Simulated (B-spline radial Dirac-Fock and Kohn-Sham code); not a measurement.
The computed values come from a radial finite-basis atomic code: Dirac-Fock (average of configuration) total-energy differences with a finite nucleus, the Breit interaction including its frequency dependence, and self-energy and vacuum-polarisation corrections. Free neutral atoms.

Problem. Order these X-ray lines by photon energy, lowest first.
A. Ir Lβ6
B. Ac Lγ3
C. Sr Kα1
D. Hf Lγ2
E. Np Lγ3
F. At Lβ2

Solution. A (10518.3 eV), D (10833.4 eV), F (13703.2 eV), C (14163.5 eV), B (18922.3 eV), E (21341.0 eV).
